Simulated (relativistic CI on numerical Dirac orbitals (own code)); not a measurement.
**One change at a time: No52+**

Base calculation: Dirac-Coulomb-Breit CI, orbitals from a KLI potential per configuration, model QED, unscaled Slater integrals.

CI space (outside the closed core [Ar] 3d10): 4s2 4p6 4d10 4f4, 4s2 4p6 4d9 4f5, 4s2 4p6 4d10 4f3 5s, 4s2 4p5 4d10 4f5, 4s2 4p6 4d10 4f3 5p, 4s2 4p6 4d10 4f2 5s2, 4s 4p6 4d10 4f5, 4s2 4p6 4d9 4f4 5s, 4s2 4p6 4d10 4f2 5s 5p, 4s2 4p6 4d10 4f3 5d, 4s2 4p6 4d9 4f3 5s2, 4s2 4p6 4d10 4f2 5p2, 4s2 4p6 4d10 4f2 5s 5d, 4s2 4p6 4d10 4f3 5f, 4p6 4d10 4f6, 4s2 4p6 4d10 4f2 5p 5d, 4s2 4p6 4d10 4f3 5g, 4s2 4p6 4d10 4f3 6s, 4s2 4p5 4d10 4f3 5s2, 4s2 4p6 4d10 4f3 6d. Levels of other configurations are missing.

Variants: (1) one mean potential for all configurations. Shifts of the energy above 4s2 4p6 4d10 4f4 3H_4, in cm⁻¹, for the lowest level and the first level of each name with at least 55 % of one term (blank where a level changes its place among those of its configuration and J or its character, or is not in the variant):

```
                Level    Base  Δ(1)
4s2 4p6 4d10 4f4 3H_4       0     0
4s2 4p6 4d10 4f4 3P_0  172804    +8
4s2 4p6 4d10 4f4 5I_5  173197  -201
4s2 4p6 4d10 4f4 5F_1  218315  -191
4s2 4p6 4d10 4f4 5D_1  335732  -191
4s2 4p6 4d10 4f4 5I_6  377765  -386
4s2 4p6 4d10 4f4 5F_2  432397  -392
4s2 4p6 4d10 4f4 3P_1  445919  -395
4s2 4p6 4d10 4f4 3M_9  450174  -405
4s2 4p6 4d10 4f4 3L_8  454403  -408
4s2 4p6 4d10 4f4 5D_0  556152  -389
4s2 4p6 4d10 4f4 3K_7  558385  -402
```

At this charge energies of transitions that change n are usually good to better than 1 %, and those within a shell (Δn = 0) to a few per cent.

Ionisation energy from the two ground configurations alone: base 2930.44 eV. The NIST ASD value (theoretical) is 2860 eV. The gap of more than 2 % comes from missing correlation, or from a tabulated value that is itself an estimate.

LS names give the leading component of a level, which can be under half, so a name can repeat, a term be missing and a line seem to break the LS rules.

Cost: of two timed runs behind this, the shorter took 12 s of wall time and the longer 13 s, on one thread (processor not recorded).
